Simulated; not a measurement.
Results of a calculation; reference values are marked as such.
Isoelectronic series with 40 electrons, all held in the configuration [Kr] 4d4, which need not be the ground one along the series. Level of theory: Dirac Kohn-Sham, LDA (Slater exchange, Perdew-Wang correlation), spin-unpolarised, spherical densities, point nucleus; open shells fill j = l - 1/2 first (a radial shooting solver on a logarithmic mesh with Libxc functionals). Total energies (hartree) and orbital eigenvalues (Ry) (* marks an orbital that is empty in some or all of the ions):

| ion | E (hartree) | 4d5/2* | 4d3/2 | 4p3/2 | 4p1/2 | 4s1/2 |
|---|---|---|---|---|---|---|
| Fr47+ | -22794.4303 | -182.8040 | -186.1224 | -201.5598 | -217.5078 | -227.4275 |
| Th50+ | -24733.8863 | -204.1096 | -208.0707 | -224.4078 | -243.6429 | -254.2740 |
| Np53+ | -26781.3480 | -226.5637 | -231.2574 | -248.5050 | -271.5880 | -282.9663 |
| Cm56+ | -28943.4830 | -250.1679 | -255.6926 | -273.8621 | -301.4428 | -313.6088 |
| Es59+ | -31228.1543 | -274.9242 | -281.3871 | -300.4905 | -333.3237 | -346.3239 |
| No62+ | -33644.7460 | -300.8340 | -308.3519 | -328.4018 | -367.3683 | -381.2561 |
| Db65+ | -36204.6160 | -327.8988 | -336.5983 | -357.6077 | -403.7413 | -418.5789 |
| Hs68+ | -38921.7436 | -356.1195 | -366.1376 | -388.1199 | -442.6422 | -458.5032 |
| Rg71+ | -41813.6826 | -385.4965 | -396.9809 | -419.9499 | -484.3181 | -501.2903 |
| Fl74+ | -44903.0232 | -416.0291 | -429.1386 | -453.1079 | -529.0809 | -547.2713 |
| Ts77+ | -48219.7380 | -447.7149 | -462.6197 | -487.6028 | -577.3360 | -596.8780 |

Timing: 11 timed runs behind this needed 0.11 to 0.12 s of wall time each (median 0.11 s), on one thread (processor not recorded).
